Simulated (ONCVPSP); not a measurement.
**protactinium (Pa): ONCV pseudisation with PBE, scalar-relativistic reference atom.**

Input for ONCVPSP 4.0.1:

```
# ATOM AND REFERENCE CONFIGURATION
# atsym  z   nc   nv     iexc    psfile
  Pa 91.00   15    3        4      upf
#
#   n    l    f
    1    0    2.00
    2    0    2.00
    2    1    6.00
    3    0    2.00
    3    1    6.00
    3    2   10.00
    4    0    2.00
    4    1    6.00
    4    2   10.00
    4    3   14.00
    5    0    2.00
    5    1    6.00
    5    2   10.00
    6    0    2.00
    6    1    6.00
    5    3    2.00
    6    2    2.00
    7    0    1.00
#
# PSEUDOPOTENTIAL AND OPTIMIZATION
# lmax
    3
#
#   l,   rc,      ep,       ncon, nbas, qcut
    0    3.50    0.00    4    9    1.50
    1    3.70    0.04    3    7    2.40
    2    3.55    0.00    4    9    4.40
    3    2.10    0.00    4    8    8.60
#
# LOCAL POTENTIAL
# lloc, lpopt,  rc(5),   dvloc0
    4    5    1.35    0.00
#
# VANDERBILT-KLEINMAN-BYLANDER PROJECTORs
# l, nproj, debl
    0    1    1.20
    1    2    1.60
    2    3    2.70
    3    2    2.40
#
# MODEL CORE CHARGE
# icmod, fcfact, rcfact
    3    3.25    1.70
#
# LOG DERIVATIVE ANALYSIS
# epsh1, epsh2, depsh
   -2.00    5.00    0.02
#
# OUTPUT GRID
# rlmax, drl
    6.00    0.01
#
# TEST CONFIGURATIONS
# ncnf
    4
# nvcnf
#   n    l    f
    3
    5    3    2.00
    6    2    1.00
    7    0    2.00
#
    3
    5    3    2.00
    6    2    1.00
    7    0    1.00
#
    3
    5    3    2.00
    6    2    1.00
    7    0    0.00
#
    4
    5    3    2.00
    6    2    1.00
    7    0    0.00
    7    1    1.00
#
```

Command:

```bash
oncvpsp.x < Pa.dat > Pa.out
```

Output (shortened: citation, most of the input echo, consistency checks and plot data are left out):

```
ONCVPSP  (Optimized Norm-Conservinng Vanderbilt PSeudopotential)
scalar-relativistic version 4.0.1

#   n    l    f        energy (Ha)
    1    0    2.00    -4.1546575E+03
    2    0    2.00    -7.7352522E+02
    2    1    6.00    -6.4457853E+02
    3    0    2.00    -1.9451822E+02
    3    1    6.00    -1.5864082E+02
    3    2   10.00    -1.2709841E+02
    4    0    2.00    -4.9171307E+01
    4    1    6.00    -3.7453011E+01
    4    2   10.00    -2.5513239E+01
    4    3   14.00    -1.2792524E+01
    5    0    2.00    -1.0799637E+01
    5    1    6.00    -7.2078565E+00
    5    2   10.00    -3.3921674E+00
    6    0    2.00    -1.6475520E+00
    6    1    6.00    -7.9517012E-01
    5    3    2.00    -5.8075941E-02
    6    2    2.00    -7.0490938E-02
    7    0    1.00    -1.4113645E-01

Reference configufation results
  iterations    26
  all-electron total energy (Ha)   -2.72058438D+04

Begin loop to  construct optimized pseudo wave functions
and semi-local pseudopoentials for all angular momenta

Calculating optimized projector #   1

 for l=   0

    Fraction of norm inside rc  0.340283
    Optimizing pswf for qcut=   1.50 a_B^-1,  ecut=   1.12 Ha
    Residual kinetic energy error=  4.25D-03 Ha

    Energy error per electron        Cutoff
         Ha          eV             Ha
         0.01000     0.27211        0.77
         0.00100     0.02721        2.94
         0.00010     0.00272       16.14
         0.00001     0.00027       19.62

WARNING wellstate: moderately localized bound state found for n= 7 l=  1
WARNING scattering state with energy  0.05000000
WARNING will be used for the first projector

   Wellstate for l =  1  n =  7
     eigenvalue =   0.0500
     asymptotic potential =   0.5500
     half-point radius =  6.5105

   Wellstate for l =  1  n =  9
     eigenvalue =   1.6500
     asymptotic potential =   2.1500
     half-point radius =  5.8570

Calculating optimized projector #   1

 for l=   1

    Fraction of norm inside rc  0.277799
    Optimizing pswf for qcut=   2.40 a_B^-1,  ecut=   2.89 Ha
    Residual kinetic energy error=  1.09D-04 Ha

    Energy error per electron        Cutoff
         Ha          eV             Ha
         0.01000     0.27211        0.59
         0.00100     0.02721        1.53
         0.00010     0.00272        3.05
         0.00001     0.00027       15.88

Calculating optimized projector #   2

 for l=   1

    Fraction of norm inside rc  0.230039
    Optimizing pswf for qcut=   2.40 a_B^-1,  ecut=   2.89 Ha
    Residual kinetic energy error=  2.17D-02 Ha

    Energy error per electron        Cutoff
         Ha          eV             Ha
         0.01000     0.27211        3.70
         0.00100     0.02721       14.21
         0.00010     0.00272       26.41
         0.00001     0.00027       59.25

   Wellstate for l =  2  n = 10
     eigenvalue =   2.6295
     asymptotic potential =   3.1295
     half-point radius =  6.4863

   Wellstate for l =  2  n = 12
     eigenvalue =   5.3295
     asymptotic potential =   5.8295
     half-point radius =  6.1887

Calculating optimized projector #   1

 for l=   2

    Fraction of norm inside rc  0.605692
    Optimizing pswf for qcut=   4.40 a_B^-1,  ecut=   9.68 Ha
    Residual kinetic energy error=  2.40D-09 Ha

    Energy error per electron        Cutoff
         Ha          eV             Ha
         0.01000     0.27211        3.17
         0.00100     0.02721        4.60
         0.00010     0.00272        5.82
         0.00001     0.00027        6.83

Calculating optimized projector #   2

 for l=   2

    Fraction of norm inside rc  0.166253
    Optimizing pswf for qcut=   4.40 a_B^-1,  ecut=   9.68 Ha
    Residual kinetic energy error=  3.51D-06 Ha

    Energy error per electron        Cutoff
         Ha          eV             Ha
         0.01000     0.27211        5.10
         0.00100     0.02721        6.47
         0.00010     0.00272        8.26
         0.00001     0.00027        9.53

Calculating optimized projector #   3

 for l=   2

    Fraction of norm inside rc  0.141114
    Optimizing pswf for qcut=   4.40 a_B^-1,  ecut=   9.68 Ha
    Residual kinetic energy error=  6.70D-04 Ha

    Energy error per electron        Cutoff
         Ha          eV             Ha
         0.01000     0.27211        7.58
         0.00100     0.02721        9.08
         0.00010     0.00272       11.71
         0.00001     0.00027       36.33

   Wellstate for l =  3  n =  7
     eigenvalue =   2.3419
     asymptotic potential =   2.8419
     half-point radius =  3.7521

Calculating optimized projector #   1

 for l=   3

    Fraction of norm inside rc  0.779991
    Optimizing pswf for qcut=   8.60 a_B^-1,  ecut=  36.99 Ha
    Residual kinetic energy error=  1.26D-06 Ha

    Energy error per electron        Cutoff
         Ha          eV             Ha
         0.01000     0.27211       23.43
         0.00100     0.02721       27.84
         0.00010     0.00272       31.24
         0.00001     0.00027       34.11

Calculating optimized projector #   2

 for l=   3

    Fraction of norm inside rc  0.206387
    Optimizing pswf for qcut=   8.60 a_B^-1,  ecut=  36.99 Ha
    Residual kinetic energy error=  1.12D-05 Ha

    Energy error per electron        Cutoff
         Ha          eV             Ha
         0.01000     0.27211       25.61
         0.00100     0.02721       30.31
         0.00010     0.00272       33.85
         0.00001     0.00027       39.05

Construct Vanderbilt / Kleinmman-Bylander projectors

B matrix Hermiticity error, ll=   1
   1   2   -7.1029E-05

  Orthonormal projector coefficients  3.8647E+00  3.8802E-01

B matrix Hermiticity error, ll=   2
   1   2   -8.5724E-05
   1   3   -2.3049E-04
   2   3   -1.2547E-04

  Orthonormal projector coefficients  6.9871E+00  1.2419E+00  1.2059E-01

B matrix Hermiticity error, ll=   3
   1   2   -3.1782E-04

  Orthonormal projector coefficients -2.1558E+00 -1.3283E+00

Model core correction analysis
  based on d2Exc/dn_idn_j

d2excae - all-electron derivatives

   -1.406576D-02   -5.879307D-03   -3.596900D-03
   -5.878949D-03   -1.611534D-02   -1.669434D-02
   -3.595986D-03   -1.669187D-02   -2.337929D-02

d2excps - pseudofunction derivatives with no core correction

   -6.578095D-02   -1.412730D-02   -5.195848D-03
   -1.412737D-02   -2.447348D-02   -2.033218D-02
   -5.194965D-03   -2.032524D-02   -2.570813D-02

rms 2nd derivative error    1.800419E-02

rmatch, rhocmatch    2.8203    0.1349

Teter function model core charge with specified parameters

d2excps - pseudofunction derivatives with core correction

   -5.374227D-02   -9.980410D-03   -3.736070D-03
   -9.981952D-03   -1.543782D-02   -1.332573D-02
   -3.736294D-03   -1.332443D-02   -1.710858D-02

rms 2nd derivative error    1.362345E-02

Pseudoatom total energy   -4.223315

Diagnostic tests using Vanderbilt-Kleinman-Bylander pseudopotentials
  1 or more projectors used as specified by nproj input data

   l    rcore       rmatch      e in        delta e   norm test  slope test

   0   3.5189696   3.6258132  -0.1411364  -0.0000002   1.0000001   1.0000564

   1   3.7136190   3.8263725   0.0500000  -0.0000853   0.9999363   0.9999363
   1   3.7136190   3.8263725   1.6500000  -0.0003638   1.0001982   1.0001982

   2   3.5613240   3.6694535  -0.0704909  -0.0000000   1.0000068   1.0000084
   2   3.5613240   3.6694535   2.6295091   0.0000091   1.0001122   1.0001122
   2   3.5613240   3.6694535   5.3295091   0.0000056   1.0001537   1.0001537

   3   2.1037260   2.1675997  -0.0580759   0.0000002   1.0001183   1.0001132
   3   2.1037260   2.1675997   2.3419241   0.0000496   1.0002018   1.0002018

 Testing for bound ghosts
   n   l    E NL Schr. Eq   E Basis Diag.   E Cutoff

       0                       -9.678238     21.04  WARNING - GHOST(-)
       0                       -1.782012     21.04  WARNING - GHOST(-)
   1   0       -0.141137       -0.140266     21.04

       1                       -4.862796     15.92  WARNING - GHOST(-)
       1                       -0.030259     15.92  WARNING - GHOST(-)

   3   2       -0.070491       -0.069796     43.68

   4   3       -0.058076       -0.056672     87.89

 Testing for highly-localized positive-energy ghosts
       l    <radius>/rc     E Basis Diag.   E Cutoff

       1        0.611115        1.381668     15.92  WARNING - GHOST(+)

       2        0.424686        6.341392     43.68  WARNING - GHOST(+)

Test configuration 0

   n   l     f        eae           eps        diff
   1   0  2.0000-4154.65752550
   2   0  2.0000 -773.52521827
   2   1  6.0000 -644.57852532
   3   0  2.0000 -194.51821943
   3   1  6.0000 -158.64081734
   3   2 10.0000 -127.09840525
   4   0  2.0000  -49.17130656
   4   1  6.0000  -37.45301109
   4   2 10.0000  -25.51323870
   4   3 14.0000  -12.79252431
   5   0  2.0000  -10.79963658
   5   1  6.0000   -7.20785654
   5   2 10.0000   -3.39216736
   6   0  2.0000   -1.64755195
   6   1  6.0000   -0.79517012
   5   3  2.0000   -0.05807594   -0.05807573    2.15D-07
   6   2  2.0000   -0.07049094   -0.07049096   -1.96D-08
   7   0  1.0000   -0.14113645   -0.14113661   -1.59D-07

    Total energies and differences
      AE_ref= -2.72058438D+04  AE_tst= -2.72058438D+04  dif=  0.00D+00
      PS_ref= -4.22331542D+00  PS_tst= -4.22331542D+00  dif=  7.11D-15
      PSP excitation error= -7.11D-15

Test configuration 1

   n   l     f        eae           eps        diff
   1   0  2.0000-4154.68530992
   2   0  2.0000 -773.55449101
   2   1  6.0000 -644.60780147
   3   0  2.0000 -194.54688727
   3   1  6.0000 -158.66947650
   3   2 10.0000 -127.12722405
   4   0  2.0000  -49.19985823
   4   1  6.0000  -37.48158467
   4   2 10.0000  -25.54185322
   4   3 14.0000  -12.82108057
   5   0  2.0000  -10.82828321
   5   1  6.0000   -7.23668636
   5   2 10.0000   -3.42168886
   6   0  2.0000   -1.67849623
   6   1  6.0000   -0.82314797
   5   3  2.0000   -0.08632579   -0.09196281   -5.64D-03
   6   2  1.0000   -0.08694001   -0.08630262    6.37D-04
   7   0  2.0000   -0.15294154   -0.15144029    1.50D-03

    Total energies and differences
      AE_ref= -2.72058438D+04  AE_tst= -2.72059121D+04  dif= -6.83D-02
      PS_ref= -4.22331542D+00  PS_tst= -4.29135411D+00  dif= -6.80D-02
      PSP excitation error= -3.05D-04

Test configuration 2

   n   l     f        eae           eps        diff
   1   0  2.0000-4154.90484182
   2   0  2.0000 -773.77307623
   2   1  6.0000 -644.82640850
   3   0  2.0000 -194.76509858
   3   1  6.0000 -158.88768961
   3   2 10.0000 -127.34542134
   4   0  2.0000  -49.41815197
   4   1  6.0000  -37.69987797
   4   2 10.0000  -25.76012630
   4   3 14.0000  -13.03931303
   5   0  2.0000  -11.04646966
   5   1  6.0000   -7.45489924
   5   2 10.0000   -3.63992666
   6   0  2.0000   -1.89764800
   6   1  6.0000   -1.04214808
   5   3  2.0000   -0.30351934   -0.31239440   -8.88D-03
   6   2  1.0000   -0.28714305   -0.29179988   -4.66D-03
   7   0  1.0000   -0.33524932   -0.34117093   -5.92D-03

    Total energies and differences
      AE_ref= -2.72058438D+04  AE_tst= -2.72056700D+04  dif=  1.74D-01
      PS_ref= -4.22331542D+00  PS_tst= -4.04729525D+00  dif=  1.76D-01
      PSP excitation error= -2.23D-03

Test configuration 3

psatom: WARNING lschvkbb convergence error n,l,iter=   4   3   4
ea(ii),et,emin,emax -6.386184E-02 -7.024802E-02 -7.024802E-02 -7.024802E-02
run_config: WARNING for fully non-local PS atom, stg. 1
 WARNING no output for configuration 4

Test configuration 4

psatom: WARNING lschvkbb convergence error n,l,iter=   4   3   4
ea(ii),et,emin,emax -6.386184E-02 -7.024802E-02 -7.024802E-02 -7.024802E-02
run_config: WARNING for fully non-local PS atom, stg. 1
 WARNING no output for configuration 5
```

Note: ghosts flagged at negative energy: s at -263.4 eV, s at -48.5 eV, p at -132.3 eV (a further GHOST(-) flag falls on a real empty level of the atom); GHOST(+) flagged for p at 37.6 eV, d at 172.6 eV. A true bound ghost makes a file unfit for plane-wave use.

The run took about 5.5 s on one core of a shared server CPU.
